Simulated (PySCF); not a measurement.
Species: [Cu(NCMe)2]+, C4H6CuN2 (charge +1 and singlet state).
Cartesian coordinates in Å at the PBE0-D3(BJ)/def2-SVP level; atoms count from 1:
```xyz
13
C4H6CuN2 angstrom
Cu     0.010   -0.001    0.002
N      0.014   -0.006    1.865
C      0.014   -0.009    3.019
C      0.013   -0.012    4.462
H     -1.023   -0.055    4.831
H      0.492    0.905    4.835
H      0.566   -0.888    4.831
N      0.005    0.000   -1.862
C     -0.003    0.001   -3.016
C     -0.012    0.003   -4.458
H     -0.633   -0.828   -4.825
H      1.014   -0.116   -4.835
H     -0.426    0.954   -4.825
```

The closed-shell ground state was solved at several levels (PySCF, density fitting, gas phase, non-relativistic).

```
                          level  basis functions  HOMO (eV)  LUMO (eV)  gap (eV)
 PBE0/pcSseg-1 (pcSseg-2 on Cu)              205     -11.61      -4.41      7.20
B3LYP/pcSseg-1 (pcSseg-2 on Cu)              205     -11.42      -4.69      6.73
  PBE/pcSseg-1 (pcSseg-2 on Cu)              205     -10.12      -5.53      4.59
              wB97X-D/def2-SVPD              202     -13.51      -2.81     10.70
```

Question: Estimate the row for PBE/pcJ-1 (pcSseg-1 on Cu), a basis of 267 functions; the other rows only guide the guess.

Answer: HOMO -10.02 eV, LUMO -5.47 eV, gap 4.55 eV.

Question: Over all these levels, which gives the widest orbital gap and which the narrowest?

Answer: wB97X-D/def2-SVPD (range-separated hybrid) has the widest, 10.70 eV, and PBE/pcJ-1 (pcSseg-1 on Cu) (GGA) the narrowest, 4.55 eV. Functional and basis both differ between the two, so the spread mixes both effects.

Question: In the pcSseg-1 (pcSseg-2 on Cu) basis, how does the gap go with the fixed share of exact exchange?

Answer: PBE (0 %) 4.59 eV; B3LYP (20 %) 6.73 eV; PBE0 (25 %) 7.20 eV. Each rise in the share widens the gap here.

Wall time of the runs with 13 atoms in the input: B3LYP/pcSseg-1 Cu:pcSseg-2 NMR shielding, 23 s; PBE0/pcSseg-1 Cu:pcSseg-2 NMR shielding, 37 s; PBE/pcSseg-1 Cu:pcSseg-2 NMR shielding, 43 s; PBE/pcJ-1 Cu:pcSseg-1 indirect spin-spin coupling, 62 s; TDDFT wB97X-D/def2-SVPD, 2.8 min. They ran on one thread of Intel Xeon 6975P-C. The times give a sense of scale, and aren't a controlled comparison. The hosts were shared, so the times are rough.
